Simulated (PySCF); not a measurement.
Isomers of C9H10O2, from PBE0-D3(BJ)/def2-SVP geometry optimisation, gas phase (PySCF 2.14.0). One conformer each, no zero-point energy, no frequencies.

Question: Which is lowest in electronic energy at this level?
A. `[CH2:1]=[CH:2][C@@H:3]1[CH:4]=[CH:5][CH:6]=[C:7]1[O:8][C:9]([CH3:10])=[O:11]` with C1–C2–C3–C4 -133°, C6–C7–O8–C9 143°, C7–O8–C9–C10 172°: A = 1739, B = 927.8, C = 696.6 MHz, dipole 1.66 D
B. `[CH3:1][CH2:2][O:3][C:4](=[O:5])[c:6]1[cH:7][cH:8][cH:9][cH:10][cH:11]1` with C1–C2–O3–C4 83°, C2–O3–C4–O5 1°, O3–C4–C6–C7 -179°: A = 2993, B = 610.8, C = 532.0 MHz, dipole 1.78 D
C. `[CH3:1][O:2]/[CH:3]=[C:4]1/[CH:5]=[CH:6][C:7]([C:8]([CH3:9])=[O:10])=[CH:11]1` with C1–O2–C3–C4 0°, C6–C7–C8–C9 180°: A = 2238, B = 633.8, C = 497.0 MHz, dipole 5.52 D
D. `[CH3:1][CH2:2][c:3]1[cH:4][cH:5][cH:6][cH:7][c:8]1[C:9](=[O:10])[OH:11]` with C1–C2–C3–C4 -95°, C7–C8–C9–O10 171°, C8–C9–O11–H 179°: A = 1399, B = 1140, C = 662.2 MHz, dipole 1.43 D
E. `[CH3:1][O:2][CH2:3][c:4]1[cH:5][cH:6][cH:7][cH:8][c:9]1[CH:10]=[O:11]` with C1–O2–C3–C4 180°, O2–C3–C4–C5 0°, C8–C9–C10–O11 180°: A = 1552, B = 893.7, C = 571.2 MHz, dipole 1.68 D

Answer: D. That is `CCC1=CC=CC=C1C(=O)O` (2-ethylbenzoic acid), 7.9 kcal/mol below the next.

| SMILES | mapped SMILES | E (Eh) | relative (kcal/mol) | relative (kJ/mol) | dipole (D) |
| --- | --- | --- | --- | --- | --- |
| CCc1ccccc1C(=O)O | [CH3:1][CH2:2][c:3]1[cH:4][cH:5][cH:6][cH:7][c:8]1[C:9](=[O:10])[OH:11] | -498.54376 | 0.0 | 0.0 | 1.43 |
| CCOC(=O)c1ccccc1 | [CH3:1][CH2:2][O:3][C:4](=[O:5])[c:6]1[cH:7][cH:8][cH:9][cH:10][cH:11]1 | -498.53122 | 7.9 | 32.9 | 1.78 |
| COCc1ccccc1C=O | [CH3:1][O:2][CH2:3][c:4]1[cH:5][cH:6][cH:7][cH:8][c:9]1[CH:10]=[O:11] | -498.48631 | 36.0 | 150.8 | 1.68 |
| C=C[C@@H]1C=CC=C1OC(C)=O | [CH2:1]=[CH:2][C@@H:3]1[CH:4]=[CH:5][CH:6]=[C:7]1[O:8][C:9]([CH3:10])=[O:11] | -498.45690 | 54.5 | 228.0 | 1.66 |
| CO/C=C1/C=CC(C(C)=O)=C1 | [CH3:1][O:2]/[CH:3]=[C:4]1/[CH:5]=[CH:6][C:7]([C:8]([CH3:9])=[O:10])=[CH:11]1 | -498.45313 | 56.9 | 237.9 | 5.52 |

As drawn, the lowest has an aromatic ring, an O–H bond and a C(=O)–O unit, which the highest lacks; the highest has a C=C bond outside aromatic rings, which the lowest lacks.

Run times: 5 timed runs behind this (PBE0-D3(BJ)/def2-SVP geometry optimisation; inputs of 21 atoms) took 68 s to 10 min of wall time each (median 2.9 min), on 1 to 2 threads of various Arm Neoverse and Intel Xeon processors (where recorded). Some hosts were shared with other jobs, which can slow a run.
